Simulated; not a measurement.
Values are calculated unless marked as measured or tabulated.
Problem. Species: Hs+. Configuration: [Rn] 5f14 6d5 7p2 (not the ground configuration). Code: a radial shooting solver on a logarithmic mesh with Libxc functionals. Model: Dirac Kohn-Sham, XLYP, spin-unpolarised, spherical densities, point nucleus; open shells fill j = l - 1/2 first. Some entries of the table are withheld. Estimate them.

orbital  occ.  eigenvalue (eV)  <r^2> (bohr^2)
1s1/2       2        -174530.1       0.0001581
2s1/2       2        -34847.47        0.002266
2p1/2       2        -33718.96        0.001494
2p3/2       4        -24849.20        0.002647
3s1/2       2        -9236.303         0.01492
3p1/2       2              (1)         0.01317
3p3/2       4              (2)         0.01917
3d3/2       4        -5887.161         0.01409
3d5/2       6        -5508.973         0.01562
4s1/2       2        -2584.286         0.06738
4p1/2       2        -2350.512         0.06599
4p3/2       4        -1753.413         0.09057
4d3/2       4              (3)         0.08661
4d5/2       6              (4)         0.09372
4f5/2       6        -852.7278         0.08153
4f7/2       8        -823.9030         0.08469
5s1/2       2        -648.6816          0.2652
5p1/2       2              (5)             (6)
5p3/2       4              (7)             (8)
5d3/2       4              (9)          0.4397
5d5/2       6             (10)          0.4779
6s1/2       2        -115.8197           1.171
6p1/2       2         -82.4971           1.384
5f5/2       6         -55.7390          0.7404
6p3/2       4         -51.7878           2.072
5f7/2       8         -51.2526          0.7807
6d3/2       4             (11)           4.037
6d5/2       1             (12)           4.652
7p1/2       2         -10.3113           11.18
7p3/2       0          -7.4083           17.45

Solution. 
(1) 3p1/2 eigenvalue (eV): -8734.656
(2) 3p3/2 eigenvalue (eV): -6606.920
(3) 4d3/2 eigenvalue (eV): -1407.434
(4) 4d5/2 eigenvalue (eV): -1307.865
(5) 5p1/2 eigenvalue (eV): -548.4128
(6) 5p1/2 <r^2> (bohr^2): 0.2786
(7) 5p3/2 eigenvalue (eV): -382.8221
(8) 5p3/2 <r^2> (bohr^2): 0.3809
(9) 5d3/2 eigenvalue (eV): -241.8939
(10) 5d5/2 eigenvalue (eV): -218.1323
(11) 6d3/2 eigenvalue (eV): -16.6343
(12) 6d5/2 eigenvalue (eV): -14.4684

The run behind this took 0.23 s of wall time on one thread (processor not recorded).
